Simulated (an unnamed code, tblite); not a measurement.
Cost and result up the ladder for cis-Ni(mmp)2 (C10H22NiO4) (37 atoms). The state is a singlet with charge 0. Geometry: r2SCAN-D4/def2-SVP.

```xyz
37

Ni    0.008   -0.099   -0.073
O    -1.080   -1.508   -0.367
C    -1.728   -1.795    0.832
C    -0.741   -2.290    1.905
C    -2.798   -2.854    0.562
C    -2.398   -0.490    1.283
O    -1.363    0.525    1.188
C    -1.877    1.827    0.932
H    -0.184   -3.147    1.500
H    -0.008   -1.500    2.142
H    -1.247   -2.594    2.838
H    -2.304   -3.777    0.223
H    -3.466   -2.513   -0.244
H    -3.395   -3.082    1.461
H    -2.793   -0.487    2.316
H    -3.201   -0.232    0.570
H    -1.021    2.508    0.842
H    -2.527    2.146    1.765
H    -2.452    1.839   -0.011
O     1.262   -0.665   -1.241
C     1.839    0.465   -1.817
C     0.828    1.239   -2.683
C     3.035    0.020   -2.662
C     2.328    1.339   -0.655
O     1.201    1.427    0.259
C     1.591    1.610    1.615
H     0.400    0.547   -3.424
H    -0.002    1.611   -2.059
H     1.288    2.094   -3.208
H     2.671   -0.620   -3.479
H     3.724   -0.578   -2.047
H     3.579    0.875   -3.097
H     2.635    2.366   -0.925
H     3.153    0.821   -0.135
H     0.677    1.627    2.222
H     2.134    2.565    1.724
H     2.235    0.778    1.949
```

The unnamed code on 2 threads of AMD EPYC 7R13 on a shared host and a share (18 GiB) of an NVIDIA H100 80GB HBM3; xTB runs through tblite. Times are rough, summed over both states, and most runs start from the orbitals of an earlier one. No level here is sound enough to serve as a yardstick. The other state is a triplet at its own geometry.

The 6-31G sets use Cartesian d functions. The xTB rows come from tblite. B3LYP takes the VWN-RPA correlation. Single mean-field runs in def2-TZVP are fitted with def2-universal-jkfit. The name describes the singlet; other states may take another shape.

Run but left out: HF/6-31G, BHLYP-D4/def2-TZVP (singlet: restricted singlet, unstable in another Hartree–Fock run and untested here).

xTB has no spin-polarisation term.

```csv
level,functions,triplet − singlet (eV),remarks
GFN2-xTB,87,1.19,–
PBE0-D4/def2-TZVP,611,-0.12,restricted SCF unstable in HF (singlet)
r2SCAN-D4/def2-TZVP,611,0.10,restricted SCF unstable in HF (singlet)
revPBE-D4/def2-TZVP (with forces),611,0.24,restricted SCF unstable in HF (singlet)
PBE-D4/def2-TZVP (with forces),611,0.30,restricted SCF unstable in HF (singlet)
r2SCANh-D4/def2-TZVP,611,-0.10,restricted SCF unstable in HF (singlet)
B3LYP-D4/6-31G,199,-0.06,restricted SCF unstable in HF (singlet)
GFN1-xTB,109,0.95,–
```

(1) Estimate how long each takes.

Results:

(1) revPBE-D4/def2-TZVP (with forces) 8.8 s; PBE-D4/def2-TZVP (with forces) 9.8 s; PBE0-D4/def2-TZVP 9.9 s; B3LYP-D4/6-31G 9.9 s; r2SCAN-D4/def2-TZVP 13 s; r2SCANh-D4/def2-TZVP 13 s. On shared hardware such times vary by a factor of up to 3.
